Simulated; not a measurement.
`[SiH3][Zn][GaH2]` + CH₃NH₂ → `N[CH2][Zn][SiH3]` + `[GaH3]`  (formal exchange of groups at a Zn–Ga bond)

Program: an electronic-structure code. Geometries: PBE0-D4/def2-TZVP. ΔE: electronic, gas phase. CCSD(T)/CBS is the MP2 limit (def2-TZVPP, def2-QZVPP) plus CCSD(T) − MP2 in def2-TZVPP, frozen cores. Functionals use def2-TZVPP. B3LYP here is the variant with VWN-RPA as its local correlation; programs differ in this. For Ga outer-core shells are correlated without core-valence functions, which leaves a few kJ/mol of doubt a bond. Scalar relativity is left out up to krypton. Each species was taken in one conformer, which may not be the lowest.

```json
{"species": "`[SiH3][Zn][GaH2]`", "B3LYP-D4 energy (Eh)": "-3996.87365"}
{"species": "CH₃NH₂", "B3LYP-D4 energy (Eh)": "-95.90760"}
{"species": "`N[CH2][Zn][SiH3]`", "B3LYP-D4 energy (Eh)": "-2166.06706"}
{"species": "`[GaH3]`", "B3LYP-D4 energy (Eh)": "-1926.68062"}
```

**Question.** Work out ΔE.

**Answer.** ΔE = (-2166.06706) + (-1926.68062) − (-3996.87365) − (-95.90760) = 0.03357 Eh = +88.1 kJ/mol. CCSD(T)/CBS gives +88.3 kJ/mol.

Largest T1 diagnostic among the species: 0.014.

From BLYP to BHLYP (50 % exact exchange), in def2-TZVPP and without D4, ΔE moves by +12.3 kJ/mol. Leaving LDA and LC-ωPBE aside and taking each functional with its dispersion term where it has one, the values, not all of them listed here, spread over 18.0 kJ/mol, from B97M-V to BHLYP-D4. LDA lies −9.2 kJ/mol from PBE without D4.

Wall times of runs on species here (4 to 11 atoms): BHLYP-D4/def2-TZVPP single point (4 runs), 0.9 to 3.4 s each; PBE0-D4/def2-TZVP vibrational analysis (4 runs), 14 s to 1.8 min each. They ran on 2 to 4 threads of Arm Neoverse V1 (where recorded). Some hosts were shared, and the program was a development build.
